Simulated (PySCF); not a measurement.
Isomers of C8H18Si, one GFN2-xTB conformer each. Single-point energies are computed at PBE0/pcSseg-1 (PySCF, gas phase, no added dispersion term), electronic only.

| SMILES | GFN2-xTB relative energy (kJ/mol) |
| --- | --- |
| C=C(C)[SiH2]C[C@@H](C)CC | 85.4 |
| C=C(C)C[Si@H](C)C(C)C | 96.5 |
| CCC[SiH]1CCCCC1 | 0.0 |
| CC[C@@H](C)[C@H]1CC[C@H]1[SiH3] | 8.9 |
| C=CCC[Si@@H](C)C(C)C | 122.6 |

Conformers: `[CH2:1]=[C:2]([CH3:3])[SiH2:4][CH2:5][C@@H:6]([CH3:7])[CH2:8][CH3:9]` with C1–C2–Si4–C5 110°, C2–Si4–C5–C6 -43°, Si4–C5–C6–C7 169°, C5–C6–C8–C9 164°; `[CH2:1]=[C:2]([CH3:3])[CH2:4][Si@H:5]([CH3:6])[CH:7]([CH3:8])[CH3:9]` with C1–C2–C4–Si5 -102°, C2–C4–Si5–C6 176°, C4–Si5–C7–C8 63°; `[CH3:1][CH2:2][CH2:3][SiH:4]1[CH2:5][CH2:6][CH2:7][CH2:8][CH2:9]1` with C1–C2–C3–Si4 180°, C2–C3–Si4–C5 -179°, C3–Si4–C5–C6 76°, Si4–C5–C6–C7 57°, C5–C6–C7–C8 -69°, C6–C7–C8–C9 69°; `[CH3:1][CH2:2][C@@H:3]([CH3:4])[C@H:5]1[CH2:6][CH2:7][C@H:8]1[SiH3:9]` with C1–C2–C3–C4 63°, C2–C3–C5–C6 60°, C3–C5–C6–C7 141°, C5–C6–C7–C8 -17°, C6–C7–C8–Si9 -103°, C3–C5–C8–C7 -140°; `[CH2:1]=[CH:2][CH2:3][CH2:4][Si@@H:5]([CH3:6])[CH:7]([CH3:8])[CH3:9]` with C1–C2–C3–C4 120°, C2–C3–C4–Si5 176°, C3–C4–Si5–C6 58°, C4–Si5–C7–C8 -178°.

**Question.** What does PBE0/pcSseg-1 give for the same structures?

**Answer.** 
```
                         SMILES  PBE0/pcSseg-1 E (Eh)  PBE0/pcSseg-1 (kJ/mol)  GFN2-xTB (kJ/mol)  point group
                CCC[SiH]1CCCCC1            -604.64483                     0.0                0.0           C1
          C=C(C)C[Si@H](C)C(C)C            -604.61811                    70.1               96.5           C1
           C=CCC[Si@@H](C)C(C)C            -604.61039                    90.4              122.6           C1
       C=C(C)[SiH2]C[C@@H](C)CC            -604.60068                   115.9               85.4           C1
CC[C@@H](C)[C@H]1CC[C@H]1[SiH3]            -604.58797                   149.3                8.9           C1
```

Both levels put the same isomer lowest; measured from each level's own lowest isomer, the values differ by up to 140.4 kJ/mol (CC[C@@H](C)[C@H]1CC[C@H]1[SiH3]: 8.9 against 149.3). As drawn, the highest has a four-membered ring, which the lowest lacks.

**Question.** Which frontier levels, dipoles and rotational constants go with these structures?

**Answer.** 
| SMILES | HOMO (eV, PBE0/pcSseg-1) | LUMO (eV) | dipole (D) | A, B, C (MHz) |
| --- | --- | --- | --- | --- |
| CCC[SiH]1CCCCC1 | -7.55 | 1.17 | 0.46 | 2286, 728.9, 679.2 |
| C=C(C)C[Si@H](C)C(C)C | -6.73 | 0.59 | 0.44 | 1711, 862.7, 740.4 |
| C=CCC[Si@@H](C)C(C)C | -7.29 | 0.51 | 0.51 | 2569, 564.8, 489.1 |
| C=C(C)[SiH2]C[C@@H](C)CC | -7.43 | 0.00 | 0.71 | 1675, 810.3, 722.4 |
| CC[C@@H](C)[C@H]1CC[C@H]1[SiH3] | -7.93 | 1.04 | 0.85 | 1998, 845.7, 706.9 |

Cost: 5 timed runs behind this (PBE0/pcSseg-1 NMR shielding; inputs of 27 atoms) needed 56 s to 3.3 min of wall time each (median 2.2 min), on one thread of Arm Neoverse N1 or Intel Xeon at 2.5 GHz (where recorded). Some hosts were shared with other jobs, which can slow a run.
